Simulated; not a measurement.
CH6OSSi (`C[SiH](O)S`). Total charge 0; spin multiplicity 1.

Cartesian coordinates in Å:
```
C -0.1817 1.3552 -0.1844
Si -0.2368 -0.3980 0.4096
O 1.2371 -0.6909 1.0813
S -0.7001 -1.7954 -1.1452
H -1.1437 1.6466 -0.6101
H 0.0528 2.0270 0.6452
H 0.5878 1.4794 -0.9498
H -1.3393 -0.6338 1.3790
H 1.4274 -1.5978 1.3272
H 0.2965 -1.3924 -1.9528
```

**Question.** What are the harmonic wavenumbers in cm⁻¹ at PBE0-D4/def2-TZVP (finite differences of forces, unscaled)? (An estimate is asked.)

**Answer.** The program gave: 150, 168, 220, 233, 270, 324, 488, 619, 702, 744, 791, 842, 864, 905, 938, 1279, 1444, 1445, 2211, 2704, 3054, 3139, 3149, 3916.

**Question.** Is this a minimum?

**Answer.** Yes, all 24 modes are real.

**Question.** Give the ideal-gas thermochemistry at 298.15 K and 1 bar (rigid rotor, harmonic oscillator; point group C1, symmetry number 1).

**Answer.** Zero-point energy 183.0 kJ/mol; H(298) − E = 203.6 kJ/mol; entropy 336.1 J/(mol·K), of which translation 165.5, rotation 110.4, vibration 60.1; G(298) − E = 103.4 kJ/mol.

Wall-clock times of runs on this molecule (10 atoms): PBE0-D4/def2-TZVP relaxation, 32 s; PBE0-D4/def2-TZVP vibrational analysis, 2.5 min. They ran on 2 threads of Arm Neoverse V2. The hosts were shared, so the times are rough. The program was a development build.
